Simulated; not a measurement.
Input (CCSDT(Q)/cc-pV(D+d)Z): A basis named .json is the Basis Set Exchange file of that set.

Input:
```yaml
crystal:
  periodic: [false, false, false]
  atoms:
    - {symbol: Al, position_ang: [0.95042122, 0.63311556, 0.02036045]}
    - {symbol: H, position_ang: [1.54258110, 0.55422884, 1.48967155]}
    - {symbol: H, position_ang: [1.75511854, 0.09870834, -1.23142576]}
    - {symbol: O, position_ang: [-0.26511588, 1.79893423, -0.33789286]}
    - {symbol: H, position_ang: [-0.63855545, 2.36888316, 0.33516756]}
    - {symbol: S, position_ang: [-0.73778312, -1.37810039, 0.19146528]}
    - {symbol: H, position_ang: [-1.17080150, -1.20549960, -1.06911765]}
    - {symbol: H, position_ang: [0.08163822, -2.38869071, -0.14928322]}
basis:
  gaussian:
    orbitals: cc-pV_D+d_Z.json
magnetization: {spin_polarized: false}
correlation: {method: ccsdt_q, electrons: outside_noble_gas}
```

Output:

```
Functional definition: HF
integrals: 0.12 GiB planned
1642 factors; integrals over basis functions are off by at most 2.2e-7 eV
mean field: 0.39 GiB planned
mean field evaluation 1: about -19514.9321 eV, gradient 3.8e1 eV
mean field evaluation 2: about -19514.9631 eV, gradient 3.8e1 eV
mean field evaluation 4: about -19518.1926 eV, gradient 2.7e0 eV
mean field evaluation 8: about -19518.2344 eV, gradient 1.6e-1 eV
mean field evaluation 16: about -19518.1873 eV, gradient 6.3e-1 eV
mean field -19518.23453769 eV, -717.2818893256 hartree, gradient 7.8e-6 eV, S^2 0.000000; 0 other end points of the search recorded, 0 dependent functions left out
11 core orbitals not correlated
reference -19518.23453769 eV, -717.2818893256 hartree; 10, 10 occupied and 64, 64 virtual orbitals, 1642 factors
second order -11.24272020 eV of doubles, -0.00000000 eV of singles
coupled cluster: 4.39 GiB planned
cycle   1  -11.99570227 eV  change   -7.5e-1 eV  update   9.3e-2
cycle   2  -12.49125620 eV  change   -5.0e-1 eV  update   4.0e-2
cycle   3  -12.72378815 eV  change   -2.3e-1 eV  update   2.3e-2
cycle   4  -12.71193033 eV  change    1.2e-2 eV  update   5.9e-3
cycle   5  -12.70823189 eV  change    3.7e-3 eV  update   3.3e-3
cycle   6  -12.71017464 eV  change   -1.9e-3 eV  update   1.2e-3
cycle   7  -12.71032801 eV  change   -1.5e-4 eV  update   5.0e-4
cycle   8  -12.71009530 eV  change    2.3e-4 eV  update   2.7e-4
cycle   9  -12.71002993 eV  change    6.5e-5 eV  update   8.5e-5
cycle  10  -12.71011621 eV  change   -8.6e-5 eV  update   3.8e-5
cycle  11  -12.71007775 eV  change    3.8e-5 eV  update   1.7e-5
cycle  12  -12.71007602 eV  change    1.7e-6 eV  update   6.4e-6
cycle  13  -12.71007133 eV  change    4.7e-6 eV  update   3.0e-6
cycle  14  -12.71006814 eV  change    3.2e-6 eV  update   1.3e-6
cycle  15  -12.71006734 eV  change    8.0e-7 eV  update   5.3e-7
perturbative correction -0.02635550 eV, -0.0009685469 hartree
Total energy: -19530.97096054 eV, -717.7499442321 hartree
```
